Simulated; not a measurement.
cis-V(NH3)2(acac)2 (C₁₀H₂₀N₂O₄V). Total charge 0; quartet. Geometry PBE-D4/def2-SVP.

```xyz
37

C     0.073   -2.533    0.392
C     0.608   -3.565    1.362
C    -0.236   -2.916   -0.937
C    -0.672   -2.049   -1.969
C    -0.926   -2.595   -3.358
C     0.256    2.221    1.877
C    -0.041    2.999    3.140
C     1.502    2.384    1.222
C     1.924    1.695    0.058
C     3.323    1.916   -0.475
N    -2.664   -0.319    0.507
N    -1.273    1.973   -1.395
O    -0.055   -1.342    0.875
O    -0.861   -0.779   -1.827
O    -0.680    1.426    1.478
O     1.206    0.860   -0.616
V    -0.638    0.268   -0.144
H    -2.801    0.174    1.401
H    -2.631   -1.326    0.718
H    -3.493   -0.159   -0.078
H    -2.120    2.516   -1.187
H    -1.369    1.578   -2.342
H    -0.486    2.636   -1.422
H     0.587   -4.593    0.953
H     1.656   -3.311    1.630
H     0.029   -3.532    2.308
H    -0.093   -3.974   -1.199
H    -0.817   -3.695   -3.413
H    -0.219   -2.131   -4.079
H    -1.947   -2.315   -3.696
H     0.756    3.724    3.396
H    -1.005    3.542    3.036
H    -0.167    2.297    3.993
H     2.220    3.081    1.678
H     3.863    2.726    0.049
H     3.283    2.142   -1.561
H     3.909    0.977   -0.375
```

Single mean-field runs in def2-TZVP are fitted with def2-universal-jkfit. At HF/STO-3G the charge 0 quartet is spin-contaminated (final ⟨S²⟩ up to 4.06, 3.75 for a pure state). Another isomer (quartet) lies 0.13 eV lower at PBE0-D4/def2-TZVP; other spin states weren't run for this one.

(1) Estimate the α-spin orbital energies around the gap (eV) with HF/STO-3G, PBE-D4/def2-SVP, PBE-D4/def2-TZVP, r2SCAN-D4/def2-TZVP, PBE0-D4/def2-TZVP.

## Answers

(1) 
```csv
orbital,HF/STO-3G,PBE-D4/def2-SVP,PBE-D4/def2-TZVP,r2SCAN-D4/def2-TZVP,PBE0-D4/def2-TZVP
HOMO−9,-9.94,-7.40,-7.61,-7.90,-9.02
HOMO−8,-9.80,-6.20,-6.46,-6.73,-7.99
HOMO−7,-8.94,-6.00,-6.26,-6.52,-7.78
HOMO−6,-7.44,-5.49,-5.74,-5.96,-7.17
HOMO−5,-7.07,-5.23,-5.48,-5.71,-6.92
HOMO−4,-6.35,-4.84,-5.08,-5.26,-6.15
HOMO−3,-5.81,-4.74,-4.98,-5.15,-6.03
HOMO−2,-5.50,-2.66,-2.92,-3.00,-3.81
HOMO−1,-4.26,-2.21,-2.47,-2.64,-3.73
HOMO,-1.31,-2.03,-2.30,-2.57,-3.71
LUMO,5.75,-1.12,-1.38,-1.36,-0.65
LUMO+1,9.40,-0.93,-1.20,-1.17,-0.40
LUMO+2,10.53,-0.45,-0.73,-0.06,0.15
LUMO+3,11.80,0.43,-0.03,0.68,1.16
LUMO+4,11.87,0.97,0.57,1.26,1.61
LUMO+5,13.05,1.06,0.62,1.34,1.71
β HOMO,-4.61,-4.66,-4.91,-5.11,-5.97
β LUMO,5.78,-1.50,-1.79,-1.47,-0.79
```

Run times: 5 timed runs behind this (inputs of 37 atoms) needed 4.6 to 10 s of wall time each (median 8.5 s), on one NVIDIA H100 GPU, with 2 threads of AMD EPYC 7R13. For example: PBE0-D4/def2-TZVP single point, 8 s; PBE-D4/def2-SVP single point, 8.5 s; PBE-D4/def2-TZVP single point, 8.5 s; r2SCAN-D4/def2-TZVP single point, 10 s. Launch command: `dft run in.yaml --threads 2 --pin off --events-out ev --progress --plain --max-ram 32768MiB --backend cuda --devices 0, --max-vram 18GiB`. Each time covers all that its run computed. The hosts and some GPUs were shared, so the times are rough. The program was a development build.
